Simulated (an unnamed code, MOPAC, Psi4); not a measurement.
Molecule: C₂H₈AlO, charge 1, multiplicity 1. SMILES: [CH3][Al+]([CH3])<-[OH2]
Geometry: optimised at B3LYP-D3(BJ)/def2-TZVP (unnamed code).

Quantity: vertical ionisation energy to the doublet, in eV. Terms: each state is the SCF solution reached for its charge and spin; valence correlation only; UHF or UKS for open shells; non-relativistic; dispersion terms only where a functional's name holds one; 6-311+G** with 5d, 6d on Na to Ar in the unnamed code; no spin-orbit coupling; PM7 with its own dispersion and hydrogen-bond terms; six Cartesian d functions in 6-31G* and its kin unless marked 5d. Ab initio and DFT rows: single points at B3LYP-D3(BJ) geometries (unnamed code). Semi-empirical rows: differences of heats of formation at the shared geometry for vertical values. The spin state of an ion or metal species was assumed, not searched.

| level | program | vertical ionisation energy to the doublet (eV) |
|---|---|---|
| AM1 | MOPAC | 15.06 |
| PM3 | MOPAC | 14.61 |
| PM7 | MOPAC | 15.15 |
| MNDO | MOPAC | 15.15 |
| HF/6-31G* | unnamed code | 14.55 |
| HF/6-311+G** | unnamed code | 14.52 |
| PBE/6-31G* | unnamed code | 14.82 |
| PBE/6-311+G** | unnamed code | 14.92 |
| B3LYP/STO-3G | unnamed code | 14.16 |
| B3LYP/6-31G* | unnamed code | 15.02 |
| B3LYP/6-311+G** | unnamed code | 15.11 |
| wB97X-D/6-31G* | Psi4 | 15.21 |
| MP2/6-31G* | unnamed code | 15.17 |
| MP2/6-311+G** | unnamed code | 15.43 |
| B3LYP/def2-TZVPD | unnamed code | 15.05 |
| PBE0/def2-TZVPD | unnamed code | 15.06 |

No value to compare with is used here. The 14 habitual levels span 14.16 (B3LYP/STO-3G) to 15.43 eV (MP2/6-311+G**); PBE0/def2-TZVPD gives 15.06.

The levels are drawn from those run, B3LYP/6-31G* more often than the rest, none by its result; left out are runs that failed, that the program found above a lower state of the same kind, or whose <S^2> lies over 0.5 above the pure value.
